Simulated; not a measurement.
Species: Po+. Configuration: [Hg] 6p3.

Calculated with a radial shooting solver on a logarithmic mesh with Libxc functionals: Dirac Kohn-Sham, PBE, spin-unpolarised, spherical densities, finite nucleus; open shells fill j = l - 1/2 first; Fermi nuclear charge, rms radius 5.5628 fm.

Energy parts (eV):
total: -605184.78
kinetic: 710114.77
electron-nucleus: -1535596.11
Hartree: 231365.64
exchange-correlation: -11069.08

Orbitals (lengths in bohr, moments of r in powers of bohr):
\begin{tabular}{lrrrr}
orbital & occ. & eigenvalue (eV) & <r> & <r^4> \\ \hline
1s1/2 & 2 & -93042.61 & 0.01554 & 3.139e-07 \\
2s1/2 & 2 & -16784.68 & 0.06468 & 0.00004450 \\
2p1/2 & 2 & -16142.58 & 0.05291 & 0.00002605 \\
2p3/2 & 4 & -13686.48 & 0.06208 & 0.00004326 \\
3s1/2 & 2 & -4078.928 & 0.1681 & 0.001600 \\
3p1/2 & 2 & -3786.491 & 0.1587 & 0.001379 \\
3p3/2 & 4 & -3234.688 & 0.1754 & 0.002000 \\
3d3/2 & 4 & -2753.994 & 0.1521 & 0.001301 \\
3d5/2 & 6 & -2637.455 & 0.1571 & 0.001452 \\
4s1/2 & 2 & -954.3800 & 0.3700 & 0.03446 \\
4p1/2 & 2 & -826.2610 & 0.3704 & 0.03604 \\
4p3/2 & 4 & -689.3714 & 0.4052 & 0.05124 \\
4d3/2 & 4 & -480.5975 & 0.4079 & 0.05787 \\
4d5/2 & 6 & -455.0503 & 0.4189 & 0.06415 \\
4f5/2 & 6 & -183.5543 & 0.4261 & 0.08916 \\
5s1/2 & 2 & -178.8555 & 0.8104 & 0.7727 \\
4f7/2 & 8 & -177.5767 & 0.4321 & 0.09420 \\
5p1/2 & 2 & -133.7122 & 0.8596 & 1.015 \\
5p3/2 & 4 & -106.5933 & 0.9471 & 1.505 \\
5d3/2 & 4 & -42.8931 & 1.152 & 3.839 \\
5d5/2 & 6 & -39.4518 & 1.192 & 4.434 \\
6s1/2 & 2 & -24.3203 & 2.028 & 32.19 \\
6p1/2 & 2 & -14.5773 & 2.427 & 70.78 \\
6p3/2 & 1 & -11.8306 & 2.742 & 115.6 \\
\end{tabular}

The highest occupied level is 6p3/2 at -11.831 eV. The density falls to 0.001 e/bohr^3 at r = 4.29 bohr. The electron density at the nucleus is 3.216e+06 e/bohr^3.

Time and hardware: the calculation behind this took 0.14 s of wall time on one thread (processor not recorded).
